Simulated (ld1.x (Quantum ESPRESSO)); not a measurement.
# Scattering properties, PAW potential for nickel (Ni)

nickel (Ni), PAW, made with ld1.x (Quantum ESPRESSO) 7.5 (LDA (PZ), scalar-relativistic). Core [Ne], reference 3s2 3p6 3d8 4s2 4p0. Waves: 3s (bound): rcut 1.38, rcutus 1.74 bohr; 4s (bound): rcut 1.38, rcutus 1.74 bohr; 3p (bound): rcut 1.32, rcutus 1.44 bohr; 4p (bound, empty): rcut 1.32, rcutus 1.44 bohr; 3d (bound): rcut 1.20, rcutus 1.38 bohr; 3d channel at 0.35 Ry: rcut 1.20, rcutus 1.38 bohr. Local part: all-electron potential smoothed inside 1.68 bohr (lloc = -1). Core correction: Bessel-smoothed model core inside 0.65 bohr. Augmentation charge: PSQ, inside the norm-conserving radii.

The phase is arctan(r·u′/u) with u = r·R(r), unwrapped; energies in Ry, scanned from -10 to 5 Ry. A pole is an energy at which the radial function vanishes at the test radius. The pseudo phase is shifted by a multiple of π to meet the all-electron one at the reference energy, and phase errors are pseudo minus all-electron; the curves can meet again beyond the range given. Levels narrower than the energy grid can be missing from the lists of poles.

Task: For each channel, where are the poles, and over which energies does the pseudopotential scatter like the atom?

Result:

```csv
channel,radius (bohr),reference energy (Ry),"poles, all-electron","poles, pseudo",unbroken range about the reference energy with phases within 0.05 rad,phase error 1 Ry above the reference energy (rad)
s,1.89,-0.43,-8.06,"-8.06, 3.88",below 2.7,-0.022
p,1.89,-0.10,-5.12,-5.12,the whole range,-0.001
d,1.89,-0.67,-0.27,-0.27,the whole range,+0.000
```

Phases in the d channel:

| E (Ry) | all-electron | pseudo |
| --- | --- | --- |
| -10.00 | 1.406 | 1.406 |
| -9.76 | 1.404 | 1.404 |
| -9.52 | 1.402 | 1.402 |
| -9.28 | 1.400 | 1.400 |
| -9.04 | 1.397 | 1.397 |
| -8.80 | 1.395 | 1.395 |
| -8.56 | 1.393 | 1.393 |
| -8.32 | 1.390 | 1.390 |
| -8.08 | 1.387 | 1.388 |
| -7.84 | 1.385 | 1.385 |
| -7.60 | 1.382 | 1.382 |
| -7.36 | 1.379 | 1.379 |
| -7.12 | 1.376 | 1.376 |
| -6.88 | 1.373 | 1.373 |
| -6.64 | 1.369 | 1.369 |
| -6.40 | 1.365 | 1.365 |
| -6.16 | 1.361 | 1.361 |
| -5.92 | 1.357 | 1.357 |
| -5.68 | 1.353 | 1.353 |
| -5.44 | 1.348 | 1.348 |
| -5.20 | 1.343 | 1.343 |
| -4.96 | 1.337 | 1.337 |
| -4.72 | 1.331 | 1.331 |
| -4.48 | 1.325 | 1.325 |
| -4.24 | 1.318 | 1.318 |
| -4.00 | 1.310 | 1.310 |
| -3.76 | 1.301 | 1.301 |
| -3.52 | 1.291 | 1.291 |
| -3.28 | 1.280 | 1.280 |
| -3.04 | 1.267 | 1.267 |
| -2.80 | 1.252 | 1.252 |
| -2.56 | 1.234 | 1.234 |
| -2.32 | 1.211 | 1.211 |
| -2.08 | 1.181 | 1.181 |
| -1.84 | 1.140 | 1.140 |
| -1.60 | 1.077 | 1.077 |
| -1.36 | 0.967 | 0.967 |
| -1.12 | 0.718 | 0.718 |
| -0.88 | -0.067 | -0.068 |
| -0.64 | -1.122 | -1.122 |
| -0.40 | -1.481 | -1.481 |
| -0.16 | -1.626 | -1.626 |
| 0.08 | -1.707 | -1.707 |
| 0.32 | -1.764 | -1.764 |
| 0.56 | -1.809 | -1.809 |
| 0.80 | -1.850 | -1.850 |
| 1.04 | -1.890 | -1.890 |
| 1.28 | -1.931 | -1.931 |
| 1.52 | -1.976 | -1.976 |
| 1.76 | -2.027 | -2.027 |
| 2.00 | -2.087 | -2.087 |
| 2.24 | -2.161 | -2.161 |
| 2.48 | -2.255 | -2.255 |
| 2.72 | -2.378 | -2.377 |
| 2.96 | -2.542 | -2.539 |
| 3.20 | -2.758 | -2.754 |
| 3.44 | -3.030 | -3.024 |
| 3.68 | -3.333 | -3.324 |
| 3.92 | -3.618 | -3.609 |
| 4.16 | -3.852 | -3.842 |
| 4.40 | -4.029 | -4.020 |
| 4.64 | -4.161 | -4.153 |
| 4.88 | -4.261 | -4.253 |

Time and hardware: the run behind this took 2.6 s of wall time on one thread (processor not recorded).
